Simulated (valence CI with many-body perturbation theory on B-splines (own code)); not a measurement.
Basis-set convergence for Lv⁸⁴⁺

Computed by relativistic CI+MBPT: four valence electrons over a frozen Dirac-Fock core [Ar] 3d10, radial functions for each j: 9 s, 9 p, 8 d, 6 f, 3 g, 1 h, with the one-electron correlation potential Σ1 (screened to all orders), the two-electron term Σ2, the three-electron term Σ3, Breit, model QED; selected single and double excitations, second order for the rest, scaled by the run's own slope (own B-spline code, finite nucleus).

The last digits are not significant, and no measured levels were compared; by estimate large intervals hold to a few tenths of a per cent, small ones and those within an open d or f shell to about a per cent. The start configuration was taken from a lighter ion of the sequence.

The reference run has the lowest level (4s^2 4p1/2^2) J=0 and an ionisation energy of 8533.91 eV. Its largest variational space holds 20000 state functions.

Levels are named by their leading jj configuration (3d3/2^4 stands for four electrons in 3d with j = 3/2), which in mixed levels can hold well under half, so a name can repeat and another be missing.

Changed runs:
A. basis 6 s, 6 p, 5 d, 3 f, 1 g
B. basis 5 s, 5 p, 4 d, 2 f

Excitation energies of the reference run in cm⁻¹, and shifts in cm⁻¹:

| Level | Reference | A | B |
| --- | --- | --- | --- |
| (4s^2 4p1/2 4p3/2) J=1 | 9487540 | -185 | -743 |
| (4s^2 4p1/2 4p3/2) J=2 | 9543130 | -62 | -287 |
| (4s 4p1/2^2 4p3/2) J=2 | 11257500 | -168 | -655 |
| (4s 4p1/2^2 4p3/2) J=1 | 11460200 | -65 | -143 |
| (4s^2 4p1/2 4d3/2) J=2 | 11993700 | -113 | -68 |
| (4s^2 4p1/2 4d3/2) J=1 | 12290100 | +188 | +1328 |
| (4s^2 4p1/2 4d5/2) J=2 | 13783000 | -98 | +131 |
| (4s 4p1/2^2 4d3/2) J=1 | 13783500 | -163 | -37 |
| (4s^2 4p1/2 4d5/2) J=3 | 13805400 | +40 | +698 |
| (4s 4p1/2^2 4d3/2) J=2 | 13849100 | -23 | +503 |
| (4s 4p1/2^2 4d5/2) J=3 | 15535100 | -157 | -9.3 |
| (4s 4p1/2^2 4d5/2) J=2 | 15656200 | +91 | +1008 |
| Ionisation energy (eV) | 8533.91 | -0.06 | -0.22 |

Run times: 3 timed runs behind this took 23 to 46 s of wall time each, on one thread of Arm Neoverse V1. The hosts were shared with other jobs.
